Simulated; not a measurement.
All-electron atom: Ra+ in [Rn] 7s1. Calculated with a radial shooting solver on a logarithmic mesh with Libxc functionals: scalar-relativistic Kohn-Sham, PBEsol, spin-unpolarised, spherical densities, finite nucleus; Fermi nuclear charge, rms radius 5.7211 fm. Some entries of the table are withheld. Estimate them.

orbital,occ.,eigenvalue (eV),<r^2> (bohr^2)
1s,2,-104091.7,0.0002965
2s,2,-19137.22,0.004455
2p,6,-16137.19,0.003897
3s,2,-4751.511,0.02855
3p,6,-3908.243,0.03014
3d,10,-3123.465,0.02502
4s,2,-1169.602,0.1335
4p,6,-893.5158,0.1544
4d,10,-597.9122,(1)
4f,14,-278.3365,0.1772
5s,2,-247.8971,0.5984
5p,6,-165.3274,0.7653
5d,10,-74.9329,1.130
6s,2,-40.6794,3.127
6p,6,-22.2455,4.881
7s,1,-7.7081,(2)

Answer. 
(1) 4d <r^2> (bohr^2): 0.1701
(2) 7s <r^2> (bohr^2): 20.47

Cost: the run behind this took 0.17 s on one thread (processor not recorded).
